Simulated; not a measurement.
Program: an electronic-structure code. Geometries: PBE0-D4/def2-TZVP. ΔE: electronic, gas phase. CBS: MP2 limit from def2 TZ/QZ plus the TZ coupled-cluster correction, frozen cores. This one scheme is used for every species. DFT in def2-TZVPP. B3LYP here is the variant with VWN-RPA as its local correlation; programs differ in this. One conformer a species, not always the lowest.

Consider the substitution at a C–N bond: `CN[SiH2]CN` + HCl → `CN[SiH2]CCl` + NH₃.

```csv
species,B3LYP energy (Eh)
`CN[SiH2]CN`,-481.35461
HCl,-460.83627
`CN[SiH2]CCl`,-885.61246
NH₃,-56.58862
```

Problem. Work out ΔE.

Solution. ΔE = (-885.61246) + (-56.58862) − (-481.35461) − (-460.83627) = -0.01020 Eh = -26.8 kJ/mol. CCSD(T)/CBS gives -27.2 kJ/mol.

Largest T1 diagnostic among the species: 0.010.

Wall-clock times of runs on species here: CCSD(T)/def2-TZVPP single point (4 runs), 0.25 s to 20 min each. They ran on 2 to 4 threads of AMD EPYC 7R13 or Arm Neoverse V1 (where recorded). Some shared hosts; development build.
